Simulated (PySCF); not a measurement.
# Electric field gradients and quadrupole coupling constants

C4H8SSi.
Cartesian coordinates in Å at the GFN2-xTB level; atoms count from 1:
```
atom  x, y, z in Å
C1     2.611   -0.290   -1.160
C2     2.107    0.076   -0.131
Si3    1.237    0.684    1.383
S4    -0.377    1.944    0.719
C5    -1.116    0.944   -0.623
C6    -1.912   -0.235   -0.099
H7     3.072   -0.615   -2.048
H8     0.714   -0.469    2.115
H9     2.073    1.567    2.178
H10   -1.761    1.638   -1.161
H11   -0.308    0.623   -1.280
H12   -1.260   -0.957    0.387
H13   -2.423   -0.730   -0.923
H14   -2.656    0.102    0.620
```

Field gradients from the PBE0/pcSseg-1 density (PySCF, non-relativistic), principal values in atomic units, ordered |Vxx| ≤ |Vyy| ≤ |Vzz|:

| atom | Vxx | Vyy | Vzz |
| --- | --- | --- | --- |
| S4 | 0.2472 | 2.0211 | -2.2682 |

Task: Find the asymmetry η = (Vxx − Vyy)/Vzz and the couplings χ = eQV/h (234.96 MHz × Q in barn × V in au), with Q(33S) = −0.0678 b.

Result: 
```tsv
atom	environment	nucleus	η	χzz (MHz)	χxx (MHz)	χyy (MHz)
S4	sulfur bonded to C and Si	33S	0.78	36.13	-3.94	-32.20
```

Task: What is Vzz at S4 in SI units (1 au = 9.71736 × 10²¹ V/m²)?

Result: -2.2682 au = -22.041 × 10²¹ V/m².

Task: And the gradient at the other heavy atoms, for which no coupling is worked out here?

Result: 
```tsv
atom	environment	Vzz (au)	η
C1	terminal alkyne carbon	-0.366	0.09
C2	alkyne carbon	-0.347	0.01
Si3	SiH2 silicon	-0.450	1.00
C5	sp3 carbon bound to sulfur	0.315	0.20
C6	methyl carbon	0.079	0.27
```

Task: What couplings would deuterons (Q(2H) = 0.00286 b) have in place of the hydrogens, at this geometry?

Result: 
```json
{"atom": "H7", "bonded to": "C1", "bond length (Å)": "1.053", "Vzz (au)": "0.3858", "η": "0.00", "χzz (kHz)": "259"}
{"atom": "H8", "bonded to": "Si3", "bond length (Å)": "1.463", "Vzz (au)": "0.1610", "η": "0.01", "χzz (kHz)": "108"}
{"atom": "H9", "bonded to": "Si3", "bond length (Å)": "1.453", "Vzz (au)": "0.1679", "η": "0.02", "χzz (kHz)": "113"}
{"atom": "H10", "bonded to": "C5", "bond length (Å)": "1.089", "Vzz (au)": "0.3063", "η": "0.04", "χzz (kHz)": "206"}
{"atom": "H11", "bonded to": "C5", "bond length (Å)": "1.090", "Vzz (au)": "0.2999", "η": "0.03", "χzz (kHz)": "202"}
{"atom": "H12", "bonded to": "C6", "bond length (Å)": "1.088", "Vzz (au)": "0.3126", "η": "0.04", "χzz (kHz)": "210"}
{"atom": "H13", "bonded to": "C6", "bond length (Å)": "1.089", "Vzz (au)": "0.3138", "η": "0.02", "χzz (kHz)": "211"}
{"atom": "H14", "bonded to": "C6", "bond length (Å)": "1.088", "Vzz (au)": "0.3118", "η": "0.03", "χzz (kHz)": "210"}
```

Geometry: GFN2-xTB, one conformer, isolated molecule. GFN2-xTB bond lengths can be off by several hundredths of an ångström, more for odd bonds, and the gradients follow them. With a basis this small, the couplings can be 20 % off.

These values come from a run that also computed NMR shieldings. The run took 18 s of wall time on one thread, Intel Xeon Platinum 8488C (x86_64), on a shared host, and the process peaked at 0.72 GiB of memory.
